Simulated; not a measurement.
A set of 12 reactions (group exchange), with CCSD(T)/CBS values in kJ/mol:

| reaction | ΔE |
| --- | --- |
| `CN(C)c1ccc(N(C)C)cc1` + CH₄ → `Cc1ccc(N(C)C)cc1` + `CNC` | -1.8 |
| `CCNCF` + `C#CF` → `CCC#CF` + `NCF` | -42.0 |
| `C#CBBC` + `OCO` → `CBCO` + `C#CBO` | -194.2 |
| `F[CH]1[O][AlH]1` + CH₄ → `C[CH]1[O][AlH]1` + H–F | -20.1 |
| `C=CSCC` + `[SiH3][AlH][Cl]` → `C[CH2][Al]([SiH3])[Cl]` + `C=CS` | -26.8 |
| `O/C([SiH3])=C/[SiH3]` + `ClC[TeH]` → `[SiH3]C(Cl)[TeH]` + `O/C=C/[SiH3]` | -21.6 |
| `C[SiH2][Si](F)(F)F` + `[ZnH2]` → `[CH3][ZnH]` + `F[Si](F)(F)[SiH3]` | 9.5 |
| `[CH3][Al]([Cl])[Br]` + `C#CO[SiH3]` → `[SiH3][O][Al]([Cl])[Br]` + `C#CC` | -223.7 |
| `[SiH3][SiH2][GeH3]` + `C[SiH](N)N` → `C[Si](N)(N)[SiH3]` + `[SiH3][GeH3]` | 15.8 |
| `B[CH]([GaH2])[SiH2]F` + `COCCO` → `COC[SiH2]F` + `B[CH]([GaH2])CO` | 23.3 |
| `P[Se][SiH2][SeH]` + `CCl` → `Cl[SiH2][SeH]` + `C[Se]P` | -47.2 |
| `C[Se][GaH][Cl]` + `[OH][GeH3]` → `C[Se][GeH2][OH]` + `[Cl][GaH2]` | 43.4 |

Calculated with an electronic-structure code (gas phase, PBE0-D4/def2-TZVP geometries, no zero-point term in ΔE). CCSD(T)/CBS is the MP2 limit (def2-TZVPP, def2-QZVPP) plus CCSD(T) − MP2 in def2-TZVPP, frozen cores. This one scheme is used for every species. Double bonds are as drawn, so ΔE can hold a change between cis and trans. Functionals use def2-TZVPP. B3LYP here is the variant with VWN-RPA as its local correlation; programs differ in this. Elements past krypton have def2 core potentials. For Br, Ga, Ge, Se, Te outer-core shells are correlated without core-valence functions, which leaves a few kJ/mol of doubt a bond. Scalar relativity is left out up to krypton. Each species was taken in one conformer, which may not be the lowest. Close contacts that the SMILES don't draw, and that count in the energies: O···Ga 2.13 Å in `B[CH]([GaH2])CO`.

Question: Give the mean, mean absolute and largest difference (level minus CCSD(T)/CBS, kJ/mol) for: PBE-D4, r2SCAN-D4, PBE0-D4, B3LYP-D4, ωB97X-V, PBE, r2SCAN, HF/def2-TZVPP, SCS-MP2/def2-TZVPP, CCSD/def2-TZVPP, CCSD(T)/def2-TZVPP, HF/def2-QZVPP, MP2/def2-QZVPP, SCS-MP2/def2-QZVPP. (Estimate.)

Answer: the program gave:
```
             level  mean  mean absolute  largest
            PBE-D4   4.8            8.2     29.4
         r2SCAN-D4   3.0            5.4     19.1
           PBE0-D4   3.5            5.8     19.5
          B3LYP-D4   3.1            5.1     17.2
           ωB97X-V   3.0            4.7     16.6
               PBE   3.9            7.7     29.8
            r2SCAN   2.6            5.2     20.1
     HF/def2-TZVPP   0.9            9.5    -21.6
SCS-MP2/def2-TZVPP  -1.1            1.7     -5.0
   CCSD/def2-TZVPP  -0.3            2.2      4.4
CCSD(T)/def2-TZVPP   0.2            1.7      3.6
     HF/def2-QZVPP   0.5            9.7    -22.0
    MP2/def2-QZVPP  -2.0            3.5     -7.8
SCS-MP2/def2-QZVPP  -1.5            2.0     -6.6
```

The largest T1 diagnostic in the set is 0.017, for `F[CH]1[O][AlH]1` (customary mark 0.02).

CCSD(T)/CBS is a level of theory with its own doubt, and the functionals carry their triple-zeta basis error, so these figures describe this set and don't rank the functionals.

Wall times of runs on species here (2 to 28 atoms): PBE-D4/def2-TZVPP single point (47 runs), 0.2 to 16 s each on 2 to 4 threads, plus one NVIDIA H100 GPU for 5 of the runs; B3LYP-D4/def2-TZVPP single point (47 runs), 0.25 to 24 s each on 2 to 4 threads, plus one NVIDIA H100 GPU for 5 of the runs; wB97X-V/def2-TZVPP single point (47 runs), 0.4 to 30 s each on 2 to 4 threads, plus one NVIDIA H100 GPU for 5 of the runs; CCSD(T)/def2-QZVPP single point (8 runs), 0.75 s to 5.6 min each on 2 to 4 threads, plus one NVIDIA H100 GPU for 2 of the runs; PBE0-D4/def2-TZVP relaxation (47 runs), 0.76 s to 3.8 min each on 2 to 4 threads, plus one NVIDIA H100 GPU for 7 of the runs; PBE0-D4/def2-TZVP vibrational analysis (35 runs), 1.2 s to 7.7 min each on 2 to 4 threads, plus one NVIDIA H100 GPU for one of the runs. They ran on various AMD EPYC, Arm Neoverse and Intel Xeon processors (where recorded). Some hosts and some GPUs were shared with other jobs. The program was a development build.
